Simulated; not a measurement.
V(CH2)F3 (CH2F3V). Total charge 0; singlet. Geometry r2SCAN-D4/def2-SVP.

```tsv
atom	x (Å)	y (Å)	z (Å)
V1	-0.684	-0.115	0.145
C2	0.977	0.271	-0.321
H3	1.543	1.051	0.212
H4	1.499	-0.321	-1.087
F5	-1.407	-0.875	-1.198
F6	-1.339	1.292	0.847
F7	-0.589	-1.304	1.402
```

The 6-31G sets use Cartesian d functions. The restricted singlet is unstable towards broken spin symmetry in Hartree–Fock (as tested in another run); at HF/6-31G this wasn't settled. The restricted singlet is unstable towards broken spin symmetry at other levels; at LDA (SPW92)/def2-TZVP, PBE-D4/def2-TZVPD, r2SCAN0-D4/def2-TZVP, ωB97X-V/def2-TZVP this wasn't settled. The geometry of the singlet was relaxed on an unsound state (restricted singlet, unstable towards broken spin symmetry at other levels and untested here).

(1) Estimate the orbital energies around the gap (eV) with HF/6-31G, LDA (SPW92)/def2-TZVP, PBE-D4/def2-TZVPD, r2SCAN0-D4/def2-TZVP, ωB97X-V/def2-TZVP.

Results:

(1) 
| orbital | HF/6-31G | LDA (SPW92)/def2-TZVP | PBE-D4/def2-TZVPD | r2SCAN0-D4/def2-TZVP | ωB97X-V/def2-TZVP |
| --- | --- | --- | --- | --- | --- |
| HOMO−9 | -18.07 | -11.96 | -11.70 | -13.95 | -16.29 |
| HOMO−8 | -17.86 | -11.61 | -11.34 | -13.55 | -15.77 |
| HOMO−7 | -17.52 | -11.44 | -11.18 | -13.51 | -15.73 |
| HOMO−6 | -17.44 | -11.19 | -10.97 | -13.22 | -15.47 |
| HOMO−5 | -17.16 | -11.11 | -10.84 | -13.10 | -15.30 |
| HOMO−4 | -16.91 | -10.61 | -10.44 | -12.66 | -14.85 |
| HOMO−3 | -16.47 | -10.48 | -10.23 | -12.50 | -14.71 |
| HOMO−2 | -15.94 | -10.21 | -9.96 | -12.11 | -14.24 |
| HOMO−1 | -15.22 | -8.78 | -8.62 | -10.68 | -12.92 |
| HOMO | -11.81 | -6.54 | -6.33 | -7.96 | -10.13 |
| LUMO | -0.27 | -5.01 | -4.72 | -3.46 | -1.06 |
| LUMO+1 | 2.01 | -4.07 | -3.79 | -2.93 | -0.65 |
| LUMO+2 | 2.08 | -3.82 | -3.52 | -2.32 | 0.06 |
| LUMO+3 | 2.85 | -2.67 | -2.46 | -1.56 | 0.73 |
| LUMO+4 | 3.01 | -2.40 | -2.13 | -1.27 | 0.93 |
| LUMO+5 | 3.18 | -0.50 | -0.56 | 0.66 | 1.75 |

Run times: 5 timed runs behind this (inputs of 7 atoms) took 0.5 to 7 s of wall time each (median 2.6 s), on 4 threads of Arm Neoverse V2. Of these: PBE-D4/def2-TZVPD single point, 2.6 s; r2SCAN0-D4/def2-TZVP single point, 4.4 s; wB97X-V/def2-TZVP single point, 7 s. Launch command: `dft run in.yaml --threads 4 --pin off --events-out ev --progress --plain --max-ram 3916MiB`. The times give a sense of scale, and aren't a controlled comparison. The hosts were shared, and the program was a development build.
